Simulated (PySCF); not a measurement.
HO$_{4}$Re, charge +2, triplet (typed; the unrestricted solution is spin-contaminated), geometry from GFN2-xTB of the parent state (such geometries of metal compounds can be far from the true shape) (the multiplicity is a formal guess) (core potentials on Re); HF/def2-SV(P) (PySCF).

The PySCF input:
```python
from pyscf import gto, scf

mol = gto.M(
    atom='''
Re    0.015965   -0.014552   -0.112133
O     1.133164    0.839957   -0.984042
O     0.488411   -0.316155    1.611613
O    -0.481088   -1.366039   -0.927588
O    -1.150394    0.869796    1.093606
H    -1.118092    0.870921    2.061239
''',
    basis='def2-sv(p)',
    ecp={'Re': 'def2-sv(p)'},
    charge=2,
    spin=2,
    verbose=4,
)

mf = scf.UHF(mol)
mf.kernel()
```

The log (banner, timings and long lists left out):

```
PySCF version 2.14.0

[INPUT] verbose = 4
[INPUT] num. atoms = 6
[INPUT] num. electrons = 46
[INPUT] charge = 2
[INPUT] spin (= nelec alpha-beta = 2S) = 2
[INPUT] symmetry False subgroup None
[INPUT] Mole.unit = angstrom
[INPUT] Symbol           X                Y                Z      unit          X                Y                Z       unit  Magmom
[INPUT]  1 Re     0.015965000000  -0.014552000000  -0.112133000000 AA    0.030169477579  -0.027499294565  -0.211900659526 Bohr   0.0
[INPUT]  2 O      1.133164000000   0.839957000000  -0.984042000000 AA    2.141369614217   1.587288686411  -1.859569875069 Bohr   0.0
[INPUT]  3 O      0.488411000000  -0.316155000000   1.611613000000 AA    0.922963026225  -0.597446362912   3.045507188789 Bohr   0.0
[INPUT]  4 O     -0.481088000000  -1.366039000000  -0.927588000000 AA   -0.909124561815  -2.581439585475  -1.752887276433 Bohr   0.0
[INPUT]  5 O     -1.150394000000   0.869796000000   1.093606000000 AA   -2.173929595343   1.643676224242   2.066615828181 Bohr   0.0
[INPUT]  6 H     -1.118092000000   0.870921000000   2.061239000000 AA   -2.112887662067   1.645802166132   3.895177187272 Bohr   0.0

nuclear repulsion = 230.776916839576
number of shells = 37
number of NR pGTOs = 150
number of NR cGTOs = 83
basis = def2-sv(p)
ecp = {'Re': 'def2-sv(p)'}

******** <class 'pyscf.scf.uhf.UHF'> ********
method = UHF
initial guess = minao
damping factor = 0
level_shift factor = 0
DIIS = <class 'pyscf.scf.diis.CDIIS'>
diis_start_cycle = 1
diis_space = 8
diis_damp = 0
SCF conv_tol = 1e-09
SCF conv_tol_grad = None
SCF max_cycles = 50
direct_scf = True
direct_scf_tol = 1e-13
number electrons alpha = 24  beta = 22
Set gradient conv threshold to 3.16228e-05
init E= -364.145449881253

cycle= 1 E= -375.54189438185  delta_E= -11.4  |g|= 1.08  |ddm|= 5.83
cycle= 2 E= -374.453683541118  delta_E= 1.09  |g|= 2.03  |ddm|= 2.19
cycle= 3 E= -376.055273997944  delta_E= -1.6  |g|= 0.18  |ddm|= 1.43
cycle= 4 E= -376.089169637454  delta_E= -0.0339  |g|= 0.0942  |ddm|= 0.223
cycle= 5 E= -376.104205968636  delta_E= -0.015  |g|= 0.0634  |ddm|= 0.153
cycle= 6 E= -376.116233032585  delta_E= -0.012  |g|= 0.0435  |ddm|= 0.167
cycle= 7 E= -376.123189558025  delta_E= -0.00696  |g|= 0.0385  |ddm|= 0.131
cycle= 8 E= -376.129605823626  delta_E= -0.00642  |g|= 0.0357  |ddm|= 0.131
cycle= 9 E= -376.133038637261  delta_E= -0.00343  |g|= 0.0355  |ddm|= 0.0704
cycle= 10 E= -376.135371400651  delta_E= -0.00233  |g|= 0.0356  |ddm|= 0.0477
cycle= 11 E= -376.136775716289  delta_E= -0.0014  |g|= 0.0352  |ddm|= 0.0297
cycle= 12 E= -376.136995142886  delta_E= -0.000219  |g|= 0.0352  |ddm|= 0.00645
cycle= 13 E= -376.135789503417  delta_E= 0.00121  |g|= 0.0349  |ddm|= 0.0286
cycle= 14 E= -376.098468264406  delta_E= 0.0373  |g|= 0.176  |ddm|= 0.947
cycle= 15 E= -376.100573429331  delta_E= -0.00211  |g|= 0.163  |ddm|= 0.031
cycle= 16 E= -376.105031067028  delta_E= -0.00446  |g|= 0.137  |ddm|= 0.0613
cycle= 17 E= -376.114734375397  delta_E= -0.0097  |g|= 0.0298  |ddm|= 0.195
cycle= 18 E= -376.121086058898  delta_E= -0.00635  |g|= 0.0425  |ddm|= 0.555
cycle= 19 E= -376.116050198427  delta_E= 0.00504  |g|= 0.0304  |ddm|= 0.24
cycle= 20 E= -376.116627898441  delta_E= -0.000578  |g|= 0.0147  |ddm|= 0.0689
cycle= 21 E= -376.11700676814  delta_E= -0.000379  |g|= 0.0109  |ddm|= 0.121
cycle= 22 E= -376.117433836387  delta_E= -0.000427  |g|= 0.00664  |ddm|= 0.0509
cycle= 23 E= -376.117637992512  delta_E= -0.000204  |g|= 0.00661  |ddm|= 0.0351
cycle= 24 E= -376.117751535884  delta_E= -0.000114  |g|= 0.00631  |ddm|= 0.014
cycle= 25 E= -376.118070986422  delta_E= -0.000319  |g|= 0.00553  |ddm|= 0.0423
cycle= 26 E= -376.118379310513  delta_E= -0.000308  |g|= 0.0049  |ddm|= 0.0448
cycle= 27 E= -376.118681074431  delta_E= -0.000302  |g|= 0.00449  |ddm|= 0.0467
cycle= 28 E= -376.119192457956  delta_E= -0.000511  |g|= 0.00455  |ddm|= 0.122
cycle= 29 E= -376.119206608108  delta_E= -1.42e-05  |g|= 0.00257  |ddm|= 0.012
cycle= 30 E= -376.119260307318  delta_E= -5.37e-05  |g|= 0.00236  |ddm|= 0.0265
cycle= 31 E= -376.119296445892  delta_E= -3.61e-05  |g|= 0.00185  |ddm|= 0.0219
cycle= 32 E= -376.11931119631  delta_E= -1.48e-05  |g|= 0.00189  |ddm|= 0.00622
cycle= 33 E= -376.119309025252  delta_E= 2.17e-06  |g|= 0.00186  |ddm|= 0.0032
cycle= 34 E= -376.119301518734  delta_E= 7.51e-06  |g|= 0.00183  |ddm|= 0.00338
cycle= 35 E= -376.119291724797  delta_E= 9.79e-06  |g|= 0.00151  |ddm|= 0.0109
cycle= 36 E= -376.119288833022  delta_E= 2.89e-06  |g|= 0.00115  |ddm|= 0.00837
cycle= 37 E= -376.119291478808  delta_E= -2.65e-06  |g|= 0.000857  |ddm|= 0.00961
cycle= 38 E= -376.119294788201  delta_E= -3.31e-06  |g|= 0.000807  |ddm|= 0.00425
cycle= 39 E= -376.119297677713  delta_E= -2.89e-06  |g|= 0.000809  |ddm|= 0.00283
cycle= 40 E= -376.119298956025  delta_E= -1.28e-06  |g|= 0.000812  |ddm|= 0.00128
cycle= 41 E= -376.119297510626  delta_E= 1.45e-06  |g|= 0.000801  |ddm|= 0.00154
cycle= 42 E= -376.119296301106  delta_E= 1.21e-06  |g|= 0.000772  |ddm|= 0.00154
cycle= 43 E= -376.11929558366  delta_E= 7.17e-07  |g|= 0.000757  |ddm|= 0.000977
cycle= 44 E= -376.119294739752  delta_E= 8.44e-07  |g|= 0.000719  |ddm|= 0.00192
cycle= 45 E= -376.119295661786  delta_E= -9.22e-07  |g|= 0.000684  |ddm|= 0.00281
cycle= 46 E= -376.1192962062  delta_E= -5.44e-07  |g|= 0.000666  |ddm|= 0.00152
cycle= 47 E= -376.11929710697  delta_E= -9.01e-07  |g|= 0.000667  |ddm|= 0.0012
cycle= 48 E= -376.119298267586  delta_E= -1.16e-06  |g|= 0.000668  |ddm|= 0.00136
cycle= 49 E= -376.119298071942  delta_E= 1.96e-07  |g|= 0.000668  |ddm|= 0.000291
cycle= 50 E= -376.119297951591  delta_E= 1.2e-07  |g|= 0.000668  |ddm|= 0.000541
SCF not converged.
SCF energy = -376.119297951591 after 50 cycles  <S^2> = 2.7328301  2S+1 = 3.4541743
```

Convergence was not reached.
